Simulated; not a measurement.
All-electron atom: Nb XLI in 2s1 (not the ground configuration).

Calculated with a radial shooting solver on a logarithmic mesh with Libxc functionals: Dirac Kohn-Sham, HCTH/407, spin-unpolarised, spherical densities, finite nucleus; Fermi nuclear charge, rms radius 4.324 fm.

Energy parts (Ry):
total: -432.39469
kinetic: 458.30820
electron-nucleus: -890.89477
Hartree: 6.38760
exchange-correlation: -6.19573

Orbitals (lengths in bohr, moments of r in powers of bohr; r(max) is where P^2 peaks):
orbital  occ.  eigenvalue (Ry)     <r^2>      <r^4>      <r>   r(max)
1s1/2       0        -1717.501  0.001681  7.223e-06  0.03536  0.02318
2s1/2       1        -427.4168   0.02344  0.0009090   0.1414   0.1234
2p1/2       0        -426.1069   0.01666  0.0005284   0.1174  0.09351
2p3/2       0        -416.1998   0.01764  0.0005832   0.1212  0.09690

The highest occupied level is 2s1/2 at -5815.3 eV. The configuration is held as typed, so some empty levels lie below it. The density falls to 0.001 e/bohr^3 at r = 0.46 bohr. Summed over all electrons, <r^2> = 0.02344 bohr^2, which gives a Langevin (diamagnetic) susceptibility term of -0.0186 x 10^-6 cm^3/mol.

Timing: the run behind this took 0.03 s of wall time on one thread (processor not recorded).
